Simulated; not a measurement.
Reactions of `C=[N][Al]([SiH3])[SiH3]`.

Calculated with an electronic-structure code (gas phase, PBE0-D4/def2-TZVP geometries, no zero-point term in ΔE). CCSD(T)/CBS adds triple-zeta CCSD(T) − MP2 to the extrapolated MP2 energy (def2 sets, frozen cores). This one scheme is used for every species. For Ge outer-core shells are correlated without core-valence functions, which leaves a few kJ/mol of doubt a bond. Scalar relativity is left out up to krypton. One conformer a species, not always the lowest.

Q: Order these by ΔE at CCSD(T)/CBS, lowest first. (Estimate.)
A. `C=[N][Al]([SiH3])[SiH3]` + `[OH][Al]([OH])[OH]` → `[OH][Al]([OH])[O][SiH3]` + `C=[N][AlH][SiH3]`
B. `C=[N][Al]([SiH3])[SiH3]` + `CCCCl` → `CC([SiH3])CCl` + `C=[N][AlH][SiH3]`
C. `C=[N][Al]([SiH3])[SiH3]` + `NCCO` → `OCCN[SiH3]` + `C=[N][AlH][SiH3]`
D. `C=[N][Al]([SiH3])[SiH3]` + `[OH][GeH]([F])[SH]` → `[OH][GeH]([F])[S][SiH3]` + `C=[N][AlH][SiH3]`

A: A (-0.98 eV), D (-0.53 eV), C (-0.33 eV), B (+0.24 eV).

Largest T1 diagnostic: 0.016, for `C=[N][Al]([SiH3])[SiH3]`.

Wall-clock times of runs on species here: PBE0-D4/def2-TZVP vibrational analysis (7 runs), 31 s to 4.9 min each. They ran on 2 to 4 threads of various Arm Neoverse and Intel Xeon processors (where recorded). Some shared hosts; development build.
